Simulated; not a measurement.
The gradient vanishes at this geometry of [Zn(OH)]+ (point group Cs).

```xyz
3

Zn    -0.8787    -0.6820    -0.7309
O      0.4045    -0.1434     0.3245
H      0.4743     0.8254     0.4063
```
Charge +1, spin multiplicity 1.

Q: Is this stationary point a minimum or a saddle point for frozen-core MP2/def2-TZVP, restricted? Give the evidence from the Hessian.

A: Minimum. Vibrational wavenumbers (cm⁻¹): 691, 856, 3724. No other multiplicity that converged ends lower. Frozen core orbitals: 6, fewer than the noble-gas cores hold.
